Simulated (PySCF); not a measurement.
# Correlation energy of Ra (radium, neutral)

[Rn] 7p2, high-spin 3P determinant (an excited configuration). Calculation: PySCF 2.14, in aug-cc-pVTZ-X2C (10s9p7d4f, 100 functions); scalar relativity by spin-free X2C-1e. Frozen: [Rn]; 2 electrons correlated.

With two correlated electrons CCSD is exact within the correlated space (frozen core and kept virtual orbitals).

```json
{"level": "CCSD", "correlation energy (mhartree)": "-25.23"}
```

Diagnostics: T1 = 0.047, D1 = 0.0659, largest double amplitude 0.930.

**Question.** Is a single reference adequate?

**Answer.** Not fully. Spin-orbit coupling is strong in this species (close to jj coupling), so the high-spin LS determinant is a model state, not a physical level. T1 exceeds 0.03, a sign that the reference determinant is poor. A double-excitation amplitude exceeds 0.15, a sign of near-degeneracy.

Spin-orbit coupling is strong in this species, so the high-spin LS determinant is a model state.
